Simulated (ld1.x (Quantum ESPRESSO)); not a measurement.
Building the ultrasoft potential for Au (Z = 79) (PBE, fully relativistic).

* Element: Au (Z = 79)
* Generator: ld1.x (Quantum ESPRESSO) 7.5
* Type: ultrasoft
* Functional: PBE
* Relativity: fully relativistic
* Frozen core: [Kr] 4d10 4f14 5s2
* Valence charge: 17
* Reference configuration: 5p6 5d10 6s1 6p0
* Partial waves: 6s (bound): rcut 2.50, rcutus 2.85 bohr; 6s channel at 2 Ry: rcut 2.50, rcutus 2.85 bohr; 5p (bound): rcut 1.40, rcutus 1.85 bohr; 6p (bound, empty): rcut 1.40, rcutus 1.85 bohr; 5d (bound): rcut 1.50, rcutus 1.85 bohr; 5d channel at -0.1 Ry: rcut 1.50, rcutus 1.85 bohr
* Local potential: all-electron potential smoothed inside 1.60 bohr (lloc = -1)
* Core correction: a·sin(br)/r model core inside 1.85 bohr
* Augmentation charge: PSQ, inside the norm-conserving radii

Open shells are filled in proportion to 2j + 1 (rel_dist='average').

(1) Does the generator finish with these settings?

## Answers

(1) No. ld1.x (Quantum ESPRESSO) 7.5 stopped with "chargeps: negative rho": the spherical valence density built from the smooth waves and the augmentation charge turned negative at some radius.

Timing: the calculation behind this lasted 0.39 s of wall time on one thread (processor not recorded).
